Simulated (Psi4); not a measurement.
C4H9, charge -1, singlet, geometry from GFN2-xTB (a gas-phase anion, which may not be bound at this level); WB97X/def2-SV(P) (Psi4 1.11).

Starting point, a job that works:

The Psi4 input:
```
memory 2 GB

molecule {
-1 1
  C     0.00366132   -0.00257993    0.50987381
  C     0.00604899    1.42125247   -0.05700883
  H    -0.00171725    1.48743097   -1.17683124
  H    -0.87186003    1.98005613    0.29102195
  H     0.89392380    1.97203055    0.27830152
  C     1.22682796   -0.71573222   -0.07658806
  H     1.27104904   -0.74055799   -1.19724426
  H     2.15487708   -0.23527963    0.25807796
  H     1.26497933   -1.76050060    0.25675066
  C    -1.23425894   -0.70454644   -0.05885878
  H    -1.29484415   -0.72889586   -1.17875997
  H    -1.27709886   -1.74894672    0.27506338
  H    -2.15298495   -0.21570016    0.28911112
}

set basis def2-sv(p)

energy('wb97x')
print_variables()
```

It converges to -157.58260 Eh.

Edit:
```diff
-  H    -2.15298495   -0.21570016    0.28911112
+H    -2.15298495   -0.21570016
 }
```

**Question.** Predict the outcome of the edited job.

**Answer.** The z coordinate of atom 13 was lost. The program stops before any SCF cycle: `qcelemental.exceptions.MoleculeFormatError: Unprocessable Molecule remnants under [psi4, xyz, xyz+, psi4+]:`.

Edit:
```diff
 set basis def2-sv(p)
+set frozen_core df
```

**Question.** Predict the outcome of the edited job.

**Answer.** An option was typed that Psi4 doesn't have. The program stops before any SCF cycle: `Fatal Error: FROZEN_CORE is not a valid option.`.

Edit:
```diff
+H    -2.15298495   -0.21570016    0.28911112
 }
```

**Question.** What does the program do after this edit?

**Answer.** The line of atom 13 was pasted twice. The program stops before any SCF cycle: `qcelemental.exceptions.ValidationError: Following atoms are too close: [(12, np.int64(13), np.float64(0.0))]`.

Edit:
```diff
 set basis def2-sv(p)
+set docc [18, 1]
```

**Question.** What does the program do after this edit?

**Answer.** docc doesn't fit the electrons and irreps. The program stops before any SCF cycle: `Fatal Error: Input DOCC array has the wrong dimensions`.
